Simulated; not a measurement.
Stepwise reaction of `C[S][Zn][S]C` with ammonia, as a gas-phase model of exchange steps in deposition or etching. ΔE in kJ/mol; ΔG adds harmonic PBE0-D4 terms to CCSD(T)/CBS, at 1 bar.

Gas-phase electronic energies from the program, PBE0-D4/def2-TZVP geometries. CCSD(T)/CBS adds triple-zeta CCSD(T) − MP2 to the extrapolated MP2 energy (def2 sets, frozen cores). This one scheme is used for every species. Functionals use def2-TZVPP. B3LYP here is the variant with VWN-RPA as its local correlation; programs differ in this. Scalar relativity is left out up to krypton. One conformer a species, not always the lowest.

```tsv
step	reaction	PBE-D4	B3LYP-D4	ωB97M-V	CCSD(T)/CBS	ΔG(600 K)
1	`C[S][Zn][S]C` + NH₃ → `C[S][Zn][NH2]` + CH₃SH	71.9	71.1	69.3	71.6	55.3
2	`C[S][Zn][NH2]` + NH₃ → `[NH2][Zn][NH2]` + CH₃SH	70.6	69.9	69.2	70.5	60.8
```

Problem. By hand: ΔE of the 2 steps together at CCSD(T)/CBS.

Solution. (71.6) + (70.5) = 142.1 kJ/mol, or 71.0 kJ/mol a step.

In ΔE the steps differ by no more than 1.1 kJ/mol. All are uphill at CCSD(T)/CBS. ΔG lies between 55.3 and 60.8 kJ/mol a step. PBE-D4 differs from CCSD(T)/CBS by 0.1 to 0.3 kJ/mol a step. Isolated molecules leave out the surface, adducts and barriers. Largest T1 diagnostic: 0.015.

Wall-clock times of runs on species here: PBE0-D4/def2-TZVP vibrational analysis (5 runs), 7.5 s to 2 min each. They ran on 2 to 4 threads of various AMD EPYC, Arm Neoverse and Intel Xeon processors (where recorded), plus one NVIDIA H100 GPU for one of the runs. Some shared hosts and GPUs; development build.
